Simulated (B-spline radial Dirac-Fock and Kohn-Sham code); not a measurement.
## The M5-N45N45 Auger spectrum of Pa

System: the Pa atom, configuration 1s2 2s2 2p6 3s2 3p6 3d10 4s2 4p6 4d10 4f14 5s2 5p6 5d10 5f2 6s2 6p6 6d3 (not the ground configuration).

Model: Dirac-Fock energy differences between relaxed states, corrected for Breit and QED terms. Program: a radial finite-basis atomic code. The two-hole levels come from diagonalising the Coulomb interaction among the jj configurations; intensities are independent-particle Coulomb rates. Kinetic energies are from the vacuum level. Electron correlation is not included. Open outer shells are spectators and are not coupled to the holes.

```
kinetic energy (eV)  J  leading jj holes (weight)  leading LS term (weight)  intensity (%)
             1893.2  0                N4N4 (0.99)                ³P0 (0.50)            0.3
             1904.9  2                N4N4 (1.00)                ³F2 (0.61)            0.6
             1940.2  4                N4N5 (0.99)                ¹G4 (0.86)           21.5
             1941.0  1                N4N5 (1.00)                ³P1 (1.00)            6.3
             1943.0  2                N4N5 (0.99)                ³P2 (0.51)            9.8
             1947.6  3                N4N5 (1.00)                ³F3 (1.00)           10.3
             1972.8  0                N5N5 (0.99)                ¹S0 (0.50)            5.5
             1982.4  2                N5N5 (1.00)                ¹D2 (0.49)           19.0
             1986.5  4                N5N5 (0.99)                ³F4 (0.86)           26.7
```

The strongest line, by its leading LS label ³F4, lies at 1986.5 eV. The mean weight of the leading component is 1.00 in jj and 0.70 in LS coupling, so jj labels describe these levels better.

Values without a named source are computed, but for edge energies of neutral atoms, which are taken from tables.
